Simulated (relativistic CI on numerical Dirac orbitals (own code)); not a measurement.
# What each ingredient does to the levels of Cf34+

Base calculation: Dirac-Coulomb-Breit CI, separate exchange-only KLI orbitals for each configuration, model QED (radiative potential, 1s self-energy scaled to tabulated hydrogen-like ionisation energies), unscaled Slater integrals.

CI space (outside the closed core [Kr] 4d10): 4f¹⁴5s²5p², 4f¹⁴5s5p³, 4f¹⁴5s²5p5d, 4f¹⁴5p⁴, 4f¹⁴5s²5d², 4f¹⁴5s5p²5d, 4f¹⁴5s²5p5f, 4f¹⁴5s²5p5g, 4f¹⁴5p²5d², 4f¹⁴5s5p²5f, 4f¹⁴5s²5f², 4f¹²5s²5p⁴, 4f¹³5s²5p³, 4f¹⁴5p³5d, 4f¹⁴5s5p5d², 4f¹³5s5p⁴. Levels of other configurations are missing.

The lowest level and the first level of each name with at least 55 % of one term (blank where a level has no safe partner in the second run):

```csv
Level,Base (cm⁻¹),Shift (cm⁻¹)
4f¹⁴5s²5p² ³P0,0,0
4f¹⁴5s²5p² ³P1,838709,+8970
4f¹⁴5s²5p² ¹D2,863133,+9082
4f¹⁴5s²5p² ³P2,1721323,+17891
4f¹⁴5s²5p² ¹S0,1775006,+17760
4f¹⁴5s²5p5d ³F°2,1836772,+11691
4f¹⁴5s5p³ ³D°3,2347845,+11714
4f¹⁴5s5p³ ³P°0,2377864,+11338
4f¹⁴5s5p³ ¹D°2,2434023,+11790
4f¹⁴5s²5p5d ³P°0,2776864,+20241
4f¹⁴5s²5p5d ³P°1,2777144,+20429
4f¹⁴5s²5p5d ³F°4,2863267,+23238
4f¹⁴5s²5p5d ³D°3,2974973,+22970
4f¹⁴5s²5p5d ¹P°1,2991795,+22809
```

At this charge energies of transitions that change n are usually good to better than 1 %, and those within a shell (Δn = 0) to a few per cent.

(1) One thing was changed in a second run, which moved the levels as shown. Which?
A. QED terms removed
B. configuration mixing switched off
C. valence Slater integrals scaled by 0.9
D. Breit term removed

## Answers

(1) D. Breit term removed. The Breit term mainly narrows fine-structure intervals, so removing it widens them.

LS names give the leading component of a level, which can be under half, so a name can repeat, a term be missing and a line seem to break the LS rules.

Run times: of two timed runs behind this, the shorter took 1.6 s of wall time and the longer 2 s, on one thread (processor not recorded).
